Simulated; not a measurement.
System: BaF, charge 1, multiplicity 1. SMILES: [F][Ba+]

Atoms: Ba1, F2. Bonds: Ba1-F2.

Optimised bond lengths (Å) and angles (degrees) at several levels: HF/def2-TZVP with the program; B3LYP-D3(BJ)/def2-TZVP with the program; PBE0/def2-TZVP with the program.

| coordinate | HF/def2-TZVP | B3LYP-D3(BJ)/def2-TZVP | PBE0/def2-TZVP |
|---|---|---|---|
| Ba1-F2 | 2.112 | 2.094 | 2.076 |
